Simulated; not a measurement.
Redistribution: SiH3Cl + C2H5ClSi → SiH4 + C2H4Cl2Si

Species: SiH3Cl (chlorosilane) `[SiH3]Cl`, singlet; C2H5ClSi `C=C[SiH2]Cl`, singlet; SiH4 (silane) `[SiH4]`, singlet; C2H4Cl2Si `C=C[SiH](Cl)Cl`, singlet. The partners trade Cl for H; both sit on Si, so the bond types are kept.

Shapes, held fixed at every level: PBE0-D4/def2-TZVP. Flexible molecules stand in one conformer, not always the lowest. Programs: an electronic-structure code. The zero-point and thermal change to 298 K, harmonic and unscaled (PBE0-D4/def2-TZVP), is -1.5 kJ/mol.

(1) Estimate ΔH(298 K) of this reaction.

Answers

(1) The highest level, CCSD(T)/CBS estimate, gives ΔH(298 K) = -12.9 kJ/mol; the levels span -16.6 to -5.3. The column of differences is taken from that level and isn't an error. No measured value is set beside it here. The CBS estimate extrapolates MP2 from def2-TZVPP and def2-QZVPP and adds CCSD(T) − MP2 in the triple-zeta set, cores frozen. Core time is wall time times threads, on shared x86 and Arm servers, and rough.

```json
{"level": "HF/def2-TZVPP", "kind": "Hartree–Fock", "ΔH(298 K) (kJ/mol)": "-5.3", "less CCSD(T)/CBS estimate": "+7.6", "core time (sum over the molecules)": "–"}
{"level": "PBE-D4/def2-TZVPP", "kind": "GGA", "ΔH(298 K) (kJ/mol)": "-16.6", "less CCSD(T)/CBS estimate": "-3.7", "core time (sum over the molecules)": "14 s"}
{"level": "BHLYP-D4/def2-TZVPP", "kind": "global hybrid", "ΔH(298 K) (kJ/mol)": "-13.2", "less CCSD(T)/CBS estimate": "-0.3", "core time (sum over the molecules)": "17 s"}
{"level": "PBE0-D4/def2-TZVPP", "kind": "global hybrid", "ΔH(298 K) (kJ/mol)": "-14.9", "less CCSD(T)/CBS estimate": "-2.0", "core time (sum over the molecules)": "16 s"}
{"level": "B2PLYP/def2-TZVPP", "kind": "double hybrid", "ΔH(298 K) (kJ/mol)": "-12.0", "less CCSD(T)/CBS estimate": "+0.9", "core time (sum over the molecules)": "27 s"}
{"level": "CCSD(T)/def2-TZVPP", "kind": "coupled cluster or CI", "ΔH(298 K) (kJ/mol)": "-13.8", "less CCSD(T)/CBS estimate": "-0.9", "core time (sum over the molecules)": "5.5 min"}
{"level": "CCSD/def2-TZVPP", "kind": "coupled cluster or CI", "ΔH(298 K) (kJ/mol)": "-12.0", "less CCSD(T)/CBS estimate": "+0.9", "core time (sum over the molecules)": "–"}
{"level": "CCSD(T)/CBS estimate", "kind": "coupled cluster or CI", "ΔH(298 K) (kJ/mol)": "-12.9", "less CCSD(T)/CBS estimate": "0.0", "core time (sum over the molecules)": "8.1 min"}
```

Time and hardware: 24 of the runs behind this (inputs of 5 to 9 atoms) took 0.45 s to 2.8 min of wall time each (median 1.8 s), on 2 to 4 threads of AMD EPYC 9R45 (where recorded). For example: PBE-D4/def2-TZVPP single point (4 runs), 0.6 to 3.6 s each; PBE0-D4/def2-TZVPP single point (4 runs), 0.45 to 4.2 s each; BHLYP-D4/def2-TZVPP single point (4 runs), 0.5 to 4.3 s each; CCSD(T)/def2-TZVPP single point (4 runs), 1 s to 1.7 min each; PBE0-D4/def2-TZVP vibrational analysis (4 runs), 9 s to 2.8 min each. The times give a sense of scale, and aren't a controlled comparison. Some hosts were shared, so the times are rough. The program was a development build.
